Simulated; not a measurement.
Born–Oppenheimer molecular dynamics of GaH3O2 (6 atoms, charge 0, multiplicity 1). It starts at the highest image of a converged band. Of that band: The profile has 2 maxima (images 2, 7) with wells between them (image 3): this band takes more than one step, which may be the mechanism or a detour left from its start path. A vibrational analysis at the climbing image gives one clearly imaginary mode, 785i cm⁻¹: a first-order saddle point.

Theory: UKS B3LYP/def2-SVP.

* ensemble: NVE (velocity Verlet)
* time step: 0.5 fs
* steps asked: 200
* starting velocities drawn for: 300 K
* seed: 6216

First frame:

```xyz
6
Properties=species:S:1:pos:R:3
Ga -0.095 1.017 -0.042
O 0.475 -0.938 0.327
O -0.456 0.241 -1.524
H 0.047 -0.823 -0.702
H 0.085 2.049 1.080
H -0.056 -1.547 0.861
```

(1) What does the run give?

(2) What happens to the structure?

(3) How do temperature and energy run in time?

## Answers

(1) All steps were run.

| Property | Result |
| --- | --- |
| steps done | 200 |
| time covered | 100 fs |
| mean temperature over the second half | 1656 K |
| spread of the potential energy over the second half | 45.9 meV per atom |
| mean potential energy of the second half above the start | -117.0 meV per atom |

The conserved energy stayed within 0.98 meV per atom of its start (net change 0.2 meV per atom), so the integration is sound. The kinetic energy rose, since the run started high on the potential surface and went downhill. A run of 0.1 ps of so small a system gives no equilibrium averages. The orbitals were unrestricted but ended closed-shell.

(2) Between its relaxed ends the band would form O2–H4 and break O3–H4. These pairs go: O2–H4 1.12 → 4.12 Å, O3–H4 1.44 → 0.88 Å. In the last frame they stand as before the step (other bonds may differ from the relaxed reactants and products). It ends as one piece, GaH3O2. Pairs count as bonded within 1.25 times the sum of covalent radii (0.12 Å more for H–H). This is one draw of velocities; another would differ in detail.

(3) 
```csv
time (fs),T (K),potential energy less start (eV),conserved less start (meV/atom)
0,300,0.000,0.00
3,211,0.047,0.15
6,377,-0.038,0.20
9,990,-0.359,-0.36
12,1022,-0.373,0.02
15,1093,-0.409,0.21
18,1751,-0.753,-0.52
21,1868,-0.810,0.15
24,2390,-1.079,0.20
27,3036,-1.418,-0.60
30,2721,-1.251,0.05
33,2458,-1.114,0.21
36,2497,-1.138,-0.39
39,2479,-1.126,0.12
42,2782,-1.283,0.16
45,3428,-1.620,-0.43
48,3372,-1.587,0.16
51,2934,-1.361,0.19
54,2803,-1.298,-0.66
57,2175,-0.972,-0.37
60,1552,-0.645,0.36
63,1738,-0.749,-0.86
66,1740,-0.750,-0.93
69,1340,-0.536,0.34
72,1826,-0.794,-0.76
75,1882,-0.823,-0.83
78,1349,-0.541,0.29
81,1566,-0.659,-0.75
84,1440,-0.594,-0.85
87,775,-0.244,0.29
90,1158,-0.448,-0.68
93,1340,-0.542,-0.68
96,1282,-0.506,0.28
99,2068,-0.920,-0.97
```

Run time: 3.6 min on 2 threads of Intel(R) Xeon(R) 6975P-C (Granite Rapids) (shared host), peak memory 0.26 GiB.
